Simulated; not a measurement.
Cr, configuration [Ar] 3d5 4s1. All-electron calculation, non-relativistic Kohn-Sham, r2SCAN, spin-polarised, spherical densities, point nucleus; open shells are filled with parallel spins first; meta-GGA in the generalised Kohn-Sham scheme. Program: a radial shooting solver on a logarithmic mesh with Libxc functionals.

Normalised radial functions P(r) = r R(r), r in bohr:

```
   r/bohr * 4p up (the largest magnitude, 0.487, reaches the edge; | marks zero)
  0.01001                             *
  0.01324                             *
  0.01766                             *
  0.02337                             |*
  0.03117                             |*
  0.04124                             | *
    0.055                             | *
  0.07277                             |  *
  0.09706                             |    *
   0.1295                             |     *
   0.1713                             |     *
   0.2285                             |   *
   0.3023                             |*
   0.4032                         *   |
   0.5335                     *       |
   0.7115                   *         |
   0.9414                      *      |
    1.256                             *
    1.675                             |         *
    2.216                             |                  *
    2.955                             |                         *
     3.91                             |                          *
    5.215                             |                     *
    6.901                             |              *
    9.204                             |       *
    12.18                             |  *
    16.24                             |*
```

4p up (empty): eigenvalue -1.054 eV, 2 radial nodes at r = 0.324, 1.25 bohr, <r> = 4.64 bohr, 90 % of the charge inside 7.33 bohr.

The calculation behind this needed 0.15 s (wall time) on one thread (processor not recorded).
